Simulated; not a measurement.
The nuclear charge of the bohrium ion Bh2+ is varied continuously with 105 electrons held in [Rn] 5f14 6d4 7s1. Method: Dirac Kohn-Sham, PBE, spin-unpolarised, spherical densities, finite nucleus; open shells fill j = l - 1/2 first; Fermi nuclear charge, rms radius 5.97 fm (estimated from 0.836 A^(1/3) + 0.57 fm); computed with a radial shooting solver on a logarithmic mesh with Libxc functionals. By the Hellmann-Feynman theorem dE/dZ = E(electron-nucleus)/Z, the electronic potential at the nucleus (averaged over a nucleus of fixed radius).

\begin{tabular}{lrrrrr}
Z & E (hartree) & E(electron-nucleus)/Z (hartree) & HOMO & e(HOMO) (eV) & <r> HOMO (bohr) \\ \hline
106 & -40745.2214 & -1036.37 & 6d3/2 & -11.264 & 2.151 \\
106.25 & -41004.9499 & -1041.46 & 6d3/2 & -13.815 & 2.083 \\
106.5 & -41265.9549 & -1046.58 & 6d3/2 & -16.496 & 2.023 \\
106.75 & -41528.2433 & -1051.73 & 6d3/2 & -19.297 & 1.970 \\
107 & -41791.8222 & -1056.91 & 6d3/2 & -22.211 & 1.922 \\
107.25 & -42056.6990 & -1062.11 & 7s1/2 & -24.948 & 2.543 \\
107.5 & -42322.8812 & -1067.35 & 7s1/2 & -27.552 & 2.491 \\
107.75 & -42590.3764 & -1072.62 & 7s1/2 & -30.234 & 2.442 \\
108 & -42859.1925 & -1077.92 & 7s1/2 & -32.992 & 2.396 \\
\end{tabular}

The central difference of E at Z = 107 is -1056.911 hartree, to compare with the third column; the second derivative is -20.8 hartree.

Cost: 9 timed runs behind this took 0.25 to 0.29 s of wall time each (median 0.27 s), on one thread (processor not recorded).
